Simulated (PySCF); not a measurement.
Bonds: W1-C2 2.026 Å, W1-C4 2.114 Å, W1-C6 2.026 Å, W1-C8 2.114 Å, W1-C10 2.025 Å, W1-C12 2.114 Å, C2-S3 1.547 Å, C4-O5 1.140 Å, C6-S7 1.547 Å, C8-O9 1.140 Å, C10-S11 1.547 Å, C12-O13 1.140 Å.

Geometry: PBE0-D3(BJ)/def2-SVP; GIAO shifts from PySCF 2.14, gas phase, scalar relativity only through the core potential, averaged over equivalent atoms.

At B3LYP/pcSseg-1 (def2-TZVP on W) (265 basis functions, 54 s wall time on 1 thread of an Intel Xeon 6975P-C, shared host):
```tsv
atoms	δ (ppm)
C2/C6/C10	337.6
C4/C8/C12	212.0
S3/S7/S11	355.5
O5/O9/O13	425.9
```

Referencing at the same level of theory: ¹³C (σ = 179.24 ppm) against TMS; ³³S (σ = 485.41 ppm) vs CS2; ¹⁷O (σ = 334.04 ppm) vs H2O.

**Question.** Estimate the result of repeating the calculation with PBE0/pcSseg-1 (def2-TZVP on W).

**Answer.** 
```csv
atoms,δ at PBE0/pcSseg-1 (def2-TZVP on W),change
C2/C6/C10,335.2,-2.4
C4/C8/C12,212.6,+0.6
S3/S7/S11,357.5,+2.0
O5/O9/O13,426.0,+0.1
```

References, each an isolated molecule treated in the same way: TMS for ¹³C (184.41 ppm); CS2 for ³³S (495.66 ppm); ¹⁷O (334.56 ppm) against H2O.

The largest change is at C2/C6/C10 (carbon bonded to S, W). Cost: 265 basis functions, 82 s wall time on 1 thread of an Intel Xeon 6975P-C, shared host.

W is described by an effective core potential, so it has no shielding of its own here; spin–orbit effects on the atoms bonded to it, which can be large, are absent, and the values of these neighbours are rough. Unscaled 17O shifts of doubly bonded oxygen tend to come out too high, by tens of ppm or more. Experimental scales use liquid or dissolved standards, which lie at an offset from isolated H2O (liquid H2O: subtract about 36 ppm).
